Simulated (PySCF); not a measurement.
# Heavy-atom effects in SMILES [Cl][Zr+2]12345678([Cl])(<-[cH]9[cH]->1[cH]->2[cH-]->3[cH]->49)<-[cH]1[cH]->5[cH]->6[cH-]->7[cH]->81, C$_{10}$H$_{10}$Cl$_{2}$Zr

Cartesian coordinates in Å; atom numbers follow the order of the lines, from 1:
```xyz
23

Zr    0.693   -0.001    0.001
C    -1.318    0.187    1.448
C    -0.404    1.182    1.867
C     0.720    0.528    2.432
C     0.509   -0.862    2.341
C    -0.741   -1.079    1.712
H    -2.335    0.362    1.120
H    -0.587    2.251    1.884
H     1.553    1.014    2.927
H     1.148   -1.630    2.760
H    -1.234   -2.039    1.605
C    -1.172   -0.618   -1.529
C     0.010   -1.164   -2.076
C     0.848   -0.090   -2.464
C     0.178    1.118   -2.163
C    -1.065    0.795   -1.576
H    -2.060   -1.180   -1.262
H     0.199   -2.214   -2.267
H     1.796   -0.180   -2.983
H     0.517    2.113   -2.428
H    -1.856    1.502   -1.353
Cl    2.296    1.691    0.013
Cl    2.303   -1.686   -0.010
```

Calculated values (PySCF 2.14.0): GIAO shieldings, PBE0/x2c-SVPall-2c (x2c-SVPall-2c with s functions decontracted on Zr), isolated molecule, Gaussian nuclear model, structure from GFN2-xTB. The geometry comes from tight binding, so the shape of the complex may be an artefact.

Equivalent atoms are averaged.

Isotropic shieldings, scalar-relativistic X2C:
```
                               atoms  σ (ppm)
                                 Zr1     2090
  C2/C3/C4/C5/C6/C12/C13/C14/C15/C16     76.9
H7/H8/H9/H10/H11/H17/H18/H19/H20/H21    25.33
```

Question: What does spin–orbit coupling add to each value?

Answer: 
```tsv
atoms	place against the nearest atom past Zn	spin change	σ, full (ppm)
Zr1	itself	+378	2468
C2/C3/C4/C5/C6/C12/C13/C14/C15/C16	bonded	-0.2	76.7
H7/H8/H9/H10/H11/H17/H18/H19/H20/H21	2 bonds away	-0.02	25.31
```

Spin change: spin–orbit X2C less spin-free X2C; at a heavy nucleus it also holds the spin-dependent field terms, which shield all compounds of the element alike (a few ppm at F already). Among H and C the largest spin change is at C2/C3/C4/C5/C6/C12/C13/C14/C15/C16 (bonded): deshielded by 0.2 ppm, so its chemical shift rises against a spin-free estimate.

Question: How much does spin–orbit coupling lower the total energy, and what happens to the HOMO–LUMO gap?

Answer: With screened-nuclear spin–orbit coupling the energy falls by 4.7 eV, nearly all of it in the cores of the heavy atoms; the gap stays at 5.01 eV.

Cost: of two timed runs behind this (inputs of 23 atoms), the shorter needed 4.2 min of wall time and the longer 15 min, on one thread of Arm Neoverse V2. The hosts were shared with other jobs.
